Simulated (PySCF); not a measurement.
Core levels of 2-Bromo-1,1,1,2-Tetrafluoroethane, C2HBrF4

Structure with atom numbers: `[F:1][C@H:2]([Br:3])[C:4]([F:5])([F:6])[F:7]`. Hydrogens are named by the atom that carries them.

Calculated values (PySCF integrals, density fitting): core levels, PBE0/pcJ-2 (dyall-v3z on Br), gas phase, Gaussian nuclear model, PBE0-D3(BJ)/def2-SVP geometry.

Spinor energies are not binding energies: they lack relaxation and carry the functional's self-interaction error, while the splittings of deep shells compare well with spectra.

Problem. List the spinor energies −ε of Br3 between 25 eV and 9 keV with their spin–orbit splittings (2c X2C, spin–orbit coupling included (SNSO)).

Solution. 
| shell | −ε (eV) | splitting (eV) |
| --- | --- | --- |
| 2s | 1754.8 |  |
| 2p1/2 | 1578.4 | 47.41 |
| 2p3/2 | 1531.0 |  |
| 3s | 247.77 |  |
| 3p1/2 | 186.06 | 6.95 |
| 3p3/2 | 179.11 |  |
| 3d3/2 | 72.14 | 1.09 |
| 3d5/2 | 71.04 |  |

Problem. What binding energies does ΔSCF with one localised hole give?

Solution. 
| atom | line | binding energy (eV) | −ε less binding energy (eV) | partner line (eV) |
| --- | --- | --- | --- | --- |
| Br3 | 3d5/2 | 76.69 | -5.64 | 3d3/2 77.78 |

−ε falls short of the binding energy where the functional's self-interaction lifts the orbital by more than relaxation lowers the ion. The partner line adds the orbital splitting. Absolute values are off by a few eV, shifts between compounds are better.

Timing: the PySCF run behind this (8 atoms in its input) took 4.3 min of wall time on one thread of Arm Neoverse V2, with a peak memory of 2.4 GiB. The host was shared with other jobs, which can slow a run.
